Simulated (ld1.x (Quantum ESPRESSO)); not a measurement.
# Transferability test, TM potential for astatine (At)

```
Element                 : At (Z = 85)
Generator               : ld1.x (Quantum ESPRESSO) 7.5
Type                    : norm-conserving Troullier–Martins (Kleinman–Bylander form)
Functional              : LDA (PZ)
Relativity              : fully relativistic
Frozen core             : [Kr] 4d10 4f14 5s2
Valence charge          : 23
Reference configuration : 5p6 5d10 6s2 6p4 (charge +1)
Partial waves           : 6s (bound): rc 1.80 bohr; 5p (bound): rc 1.00 bohr; 5d (bound): rc 1.60 bohr
Local potential         : the d channel
Core correction         : Bessel-smoothed model core, default radius (core density twice the valence density)
```

Open shells are filled in proportion to 2j + 1 (rel_dist='average').

Occupied shells without a wave of their own: 6p. They enter only through the test configuration that unscreens the potential, and ld1.x also counts them in the model core charge.

Energies are relative to the spin-unpolarised reference configuration 5p6 5d10 6s2 6p4; without spin polarisation the order of configurations can differ from experiment. The d channel is local and has no spin–orbit splitting in the pseudo-atom.

ld1.x takes every shell without a wave as core, so the model core holds the 6p electrons as well and exchange and correlation see them twice. This cancels in the reference configuration, but the file is broken for other ones, and its errors say nothing about a proper core correction.

```csv
valence configuration,charge,ΔE all-electron (eV),error AE − PS (meV)
5p6 5d10 6s2 6p5,0,-10.915,+428
5p6 5d10 6s2 6p3,+2,19.201,-740
5p6 5d10 6s2 6p2,+3,47.427,-1843
5p5 5d10 6s2 6p5,+1,115.821,+744
5p6 5d10 6s2 6p4.5,+0.5,-6.439,+249
5p6 5d9 6s2 6p5,+1,35.328,+738
5p6 5d10 6s2 6p1,+4,85.260,-3370
```

Levels in the configuration 5p6 5d10 6s2 6p4.5:

```csv
level,all-electron (eV),pseudo (eV)
5p j=1/2,-143.155,-142.978
5p j=3/2,-113.063,-112.899
5d j=3/2,-46.172,-43.608
5d j=5/2,-42.231,-43.608
6s j=1/2,-23.648,-23.529
6p j=1/2,-13.019,-14.593
6p j=3/2,-9.802,-9.653
```

These tests converged, but a pseudo level misses the all-electron one widely, so the file describes the atom poorly there or has found another state: 5p6 5d10 6s2 6p3: 6p by 2.3 eV; 5p6 5d10 6s2 6p2: 6p by 2.8 eV; 5p5 5d10 6s2 6p5: 6p by 2.2 eV; 5p6 5d9 6s2 6p5: 6p by 2.0 eV; 5p6 5d10 6s2 6p1: 6p by 3.5 eV.

Note: ghost state, extra bound levels that the all-electron valence spectrum of the same l lacks: s at -139.3 eV. A true bound ghost makes a file unfit for plane-wave use. The potential misses its own reference levels by up to 2.4 eV, so it is not fit for use.

Timing: the run behind this took 2.1 s on one thread (processor not recorded).
